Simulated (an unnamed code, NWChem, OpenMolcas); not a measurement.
# Strength of the C–Si bond: Si(CH3)Cl3 → SiCl3 + CH3

Species: Si(CH3)Cl3 (methyltrichlorosilane), singlet; SiCl3 `Cl[Si](Cl)Cl`, doublet; CH3 (methyl radical) `[CH3]`, doublet. 

Shapes, held fixed at every level: PBE0-D4/def2-TZVP. Programs: unnamed code, NWChem 7.3.0, OpenMolcas 26.06. A level may come from different programs for different species; with the same settings they agree closely. The zero-point and thermal change to 298 K, harmonic and unscaled (PBE0-D4/def2-TZVP), is -15.0 kJ/mol.

```csv
level,kind,ΔH(298 K) (kJ/mol),less CCSD(T)/CBS estimate
HF/def2-TZVPP,Hartree–Fock,+283.2,-115.2
PBE0/def2-SVP,global hybrid,+381.7,-16.7
PBE0-D4/def2-TZVPP,global hybrid,+380.7,-17.7
wB97M-V/def2-TZVPP,range-separated hybrid,+402.1,+3.7
MP2/def2-TZVPP,perturbation theory,+403.8,+5.4
CCSD(T)/def2-TZVPP,coupled cluster or CI,+388.8,-9.6
CCSD/def2-TZVPP,coupled cluster or CI,+381.0,-17.4
CCSD(T)/CBS estimate,coupled cluster or CI,+398.4,0.0
```

The highest level, CCSD(T)/CBS estimate, gives ΔH(298 K) = +398.4 kJ/mol; the levels span +283.2 to +403.8. The column of differences is taken from that level and isn't an error. Hartree–Fock misses the correlation of the pair that is broken and comes out low. No measured value is set beside it here. Open shells run unrestricted unless RO is named. The CBS estimate extrapolates MP2 from def2-TZVPP and def2-QZVPP and adds CCSD(T) − MP2 in the triple-zeta set, cores frozen.

The unnamed code was a development build.
